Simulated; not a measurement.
Reactions of C3HFO, SMILES `O=CC#CF`.

Isolated molecules relaxed with PBE0-D4/def2-TZVP; ΔE leaves out vibrations. CCSD(T)/CBS adds triple-zeta CCSD(T) − MP2 to the extrapolated MP2 energy (def2 sets, frozen cores). This one scheme is used for every species, atoms too. DFT in def2-TZVPP. B3LYP here is the variant with VWN-RPA as its local correlation; programs differ in this. Open shells (•) are unrestricted, without spin–orbit coupling. Spin–orbit coupling would lower the free atoms: a little for C, F, O. For Se outer-core shells are correlated without core-valence functions, so the limit isn't a true one: a few kJ/mol of doubt a bond, and 10 to 20 or more in all where bonds break to atoms. Scalar relativity is left out up to krypton. One conformer a species, not always the lowest.

| reaction | CCSD(T)/CBS(def2) (kJ/mol) |
| --- | --- |
| `O=CC#CF` → 3 C• + F• + H• + O• | 2732 |
| `O=CC#CF` + H₂S → `FC#CS` + `C=O` | 41 |
| `O=CC#CF` + H₂ → `C#CC=O` + H–F | -167 |
| `O=CC#CF` + H₂Se → `O=C[SeH]` + `C#CF` | -9 |
| `O=CC#CF` + propane → `CC(C)C=O` + `C#CF` | ? |
| `O=CC#CF` + CH₄ → `CC#CC=O` + H–F | ? |
| `O=CC#CF` + `CCCl` → `FC#CCCCl` + `C=O` | 17 |

(1) Fill in the missing values. (An estimate is asked.)

Largest T1 diagnostic: 0.016, for `C#CC=O`.

Results:

(1) Computed: `O=CC#CF` + propane → `CC(C)C=O` + `C#CF`: -11.1 kJ/mol; `O=CC#CF` + CH₄ → `CC#CC=O` + H–F: -126.9 kJ/mol.

Wall times of runs on species here (2 to 13 atoms): PBE0-D4/def2-TZVPP single point (16 runs), 0.05 to 6.5 s each; PBE0-D4/def2-TZVP vibrational analysis (15 runs), 0.15 s to 2.3 min each. They ran on 2 to 4 threads of various AMD EPYC, Arm Neoverse and Intel Xeon processors (where recorded). Some hosts were shared with other jobs. The program was a development build.
